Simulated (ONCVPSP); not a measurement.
# neptunium (Np): one change to an ONCV potential, before and after

neptunium, optimised norm-conserving Vanderbilt (ONCV), made with ONCVPSP 4.0.1 (PBE, scalar-relativistic). Core [Xe] 4f14 5d10, reference 5f4 6s2 6p6 6d1 7s1.75 7p0.25. Waves: 6s+7s: rc 2.35 bohr, ncon 3, nbas 8, qcut 6.5 1/bohr, 2 projectors; 6p+7p: rc 2.90 bohr, ncon 3, nbas 6, qcut 4.7 1/bohr, 2 projectors; 6d: rc 4.00 bohr, ncon 4, nbas 9, qcut 4.7 1/bohr, 2 projectors, debl 1.6 Ha; 5f: rc 1.95 bohr, ncon 4, nbas 9, qcut 7.5 1/bohr, 2 projectors, debl 2.6 Ha. Local part: polynomial inside 1.25 bohr (lpopt 5, dvloc0 0 Ha). Core correction: Teter function, fcfact 2.75, rcfact 1.5.

All-electron outer shells of the reference configuration (PBE, scalar-relativistic, ld1.x):

```
shell  level (eV)  outermost node (bohr)  outermost maximum (bohr)
   5p     -217.73                   0.40                      0.69
   5d     -105.03                   0.42                      0.78
   6s      -50.34                   0.76                      1.32
   6p      -24.37                   0.87                      1.58
   5f       -4.64                   0.43                      1.02
   7s       -4.54                   1.71                      3.42
   6d       -2.56                   1.05                      2.35
   7p       -1.32                   2.17                      4.92
```

Change: all radii but the core radius scaled by about 0.94 (s 2.22, p 2.74, d 3.78, f 1.84 bohr); local potential polynomial inside 1.18 bohr (lpopt 5, dvloc0 0 Ha).

Cutoffs: the cutoffs (Ha) at which the residual kinetic energy of the hardest occupied pseudo-wave falls to 1 and 0.1 mHa per electron; they do not see the model core or the augmentation charge, which bear on the density cutoff. Errors are all-electron minus pseudo energies relative to the spin-unpolarised reference configuration.

Problem. How do hardness, ghosts and transferability respond?

Solution. The potential gets harder (26 Ha and 49 Ha → 28 Ha and 92 Ha); both files keep a bound ghost (p, s); of the 4 tests that both files solve, the error grows in 0 and shrinks in 1 by more than 15 % and 0.3 meV (median size 7.6 → 4.1 meV). A smaller radius makes the pseudo-wave follow the all-electron one further in, where it bends more sharply, so more plane waves are needed.

```csv
quantity,base,changed
"cutoff, loose",26 Ha,28 Ha
"cutoff, tight",49 Ha,92 Ha
loose cutoff by channel,"s 13 Ha, p 5.1 Ha, d 5.1 Ha, f 26 Ha","s 13 Ha, p 4.9 Ha, d 5.2 Ha, f 28 Ha"
bound ghosts,"s, p","s, p"
GHOST(+) flags under 300 eV,d at 77.7 eV,d at 57.7 eV
"error for 5f4 6s2 6p6 6d1 7s2 7p0, meV [ΔE -0.80 eV]",+0.4,+0.4
"error for 5f4 6s2 6p6 6d1 7s1 7p0, meV [ΔE 6.02 eV]",-3.8,-3.8
"error for 5f4 6s2 6p6 6d1 7s0 7p0, meV [ΔE 18.27 eV]",-11,-11
"error for 5f5 6s2 6p6 6d0 7s2 7p0, meV [ΔE -1.78 eV]",+33,-4.5
"rms error of d²Exc/dni dnj with the model core, mHa",1.50,1.46
```

 A true bound ghost makes a file unfit for plane-wave use even where its test errors are small: the radial tests pick states by their node count and pass the ghost by.

Cost: of two timed runs behind this, the shorter took 5.9 s of wall time and the longer 6.2 s, on one thread (processor not recorded).
